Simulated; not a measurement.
Consider the redistribution: `[SH][Ga]([SH])[Br]` + `CB(C)[SiH3]` → `[CH3][Ga]([SH])[Br]` + `CB([SiH3])S`.

Gas-phase electronic energies from the program, PBE0-D4/def2-TZVP geometries. CBS: MP2 limit from def2 TZ/QZ plus the TZ coupled-cluster correction, frozen cores. For Br, Ga outer-core shells are correlated without core-valence functions, which leaves a few kJ/mol of doubt a bond. Scalar relativity is left out up to krypton. One conformer a species, not always the lowest.

```tsv
species	CCSD(T)/CBS(def2) energy (Eh)
`[SH][Ga]([SH])[Br]`	-5294.14962
`CB(C)[SiH3]`	-395.38582
`[CH3][Ga]([SH])[Br]`	-4935.60396
`CB([SiH3])S`	-753.93554
```

**Question.** Work out ΔE.

**Answer.** ΔE = (-4935.60396) + (-753.93554) − (-5294.14962) − (-395.38582) = -0.00406 Eh = -0.11 eV.

Largest T1 diagnostic among the species: 0.014.

From PBE to PBE0 (25 % exact exchange), in def2-TZVPP and without D4, ΔE moves by +0.04 eV. In def2-TZVPP, CCSD(T) changes the Hartree–Fock value by −0.18 eV (the triples alone add −0.03 eV) and MP2 changes it by −0.21 eV.

Wall-clock times of runs on species here (6 to 13 atoms): PBE0-D4/def2-TZVPP single point (4 runs), 2.2 to 5.5 s each; PBE0-D4/def2-TZVP vibrational analysis (3 runs), 1.8 to 3 min each. They ran on 2 to 4 threads of various AMD EPYC, Arm Neoverse and Intel Xeon processors. The hosts were shared with other jobs. The program was a development build.
